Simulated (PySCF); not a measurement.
C4H8OP2Si.
Geometry (GFN2-xTB, Å), atoms numbered from 1 in this order:
```xyz
16
C4H8OP2Si angstrom
P     -1.6888    1.7345    1.5146
Si    -1.2046   -0.3817    0.8987
P     -2.2095   -1.3659   -0.8722
C      0.6203   -0.2692    0.5012
C      1.4873   -0.9879   -0.2760
C      2.7476   -0.3623   -0.1569
C      2.5580    0.6950    0.6817
O      1.2829    0.7597    1.0807
H     -1.4477    2.2786    0.2609
H     -3.0515    1.6438    1.2730
H     -1.4428   -1.2546    2.0605
H     -3.4898   -1.2076   -0.3709
H     -2.3058   -0.2126   -1.6354
H      1.2405   -1.8520   -0.8592
H      3.6646   -0.6526   -0.6277
H      3.2318    1.4436    1.0505
```

The closed-shell SCF was solved with PySCF and density fitting under several settings on one GFN2-xTB geometry (grid level 2 and gas phase unless stated).

| settings | basis functions | SCF cycles | E (Eh) | HOMO (eV) | LUMO (eV) | dipole (D) |
| --- | --- | --- | --- | --- | --- | --- |
| wB97X/pcSseg-0, IEF-PCM chloroform | 100 | 14 | -1202.8764 | -9.21 | 1.48 | 1.82 |
| PBE0/3-21G, energy threshold 1e-11 Eh | 100 | 12 | -1197.6693 | -6.76 | -0.36 | 1.30 |
| KT2/cc-pVDZ, level shift 0.1 Eh | 164 | 11 | -1216.7558 | -5.54 | -1.16 | 0.91 |
| PBE0/pcSseg-1 | 197 | 14 | -1203.9331 | -6.80 | -0.55 | 1.03 |

Estimate the row for these settings: revPBE/3-21G, start guess sap.

| settings | basis functions | SCF cycles | E (Eh) | HOMO (eV) | LUMO (eV) | dipole (D) |
| --- | --- | --- | --- | --- | --- | --- |
| revPBE/3-21G, start guess sap | 100 | 19 | -1198.0447 | -5.61 | -1.03 | 1.26 |

Over all rows, what range does the HOMO–LUMO gap span?

From 4.38 eV (KT2/cc-pVDZ, level shift 0.1 Eh) to 10.69 eV (wB97X/pcSseg-0, IEF-PCM chloroform). The functional of the narrowest has no exact exchange, that of the widest range-separated exact exchange.

Compare two rows with the functional PBE0: PBE0/pcSseg-1 and PBE0/3-21G, energy threshold 1e-11 Eh. Which energy is lower, and by how much?

PBE0/pcSseg-1 (197 functions) lies 6.2638 Eh or 3931 kcal/mol below PBE0/3-21G, energy threshold 1e-11 Eh (100 functions).

Cycle counts include a coarse-grid stage where the run had one. KT2 was designed for NMR shieldings or shifts; total energies of different functionals aren't comparable. One conformer (not necessarily the lowest) at the GFN2-xTB geometry, without vibrations or thermal averaging.

Wall-clock times with 16 atoms in the input: TDDFT PBE0/3-21G, 45 s; revPBE/3-21G NMR shielding, 60 s; PBE0/pcSseg-1 NMR shielding, 89 s; KT2/cc-pVDZ NMR shielding, 2.1 min; wB97X/pcSseg-0 indirect spin-spin coupling, 2.1 min. They ran on one thread (processor not recorded). This isn't a like-for-like benchmark.
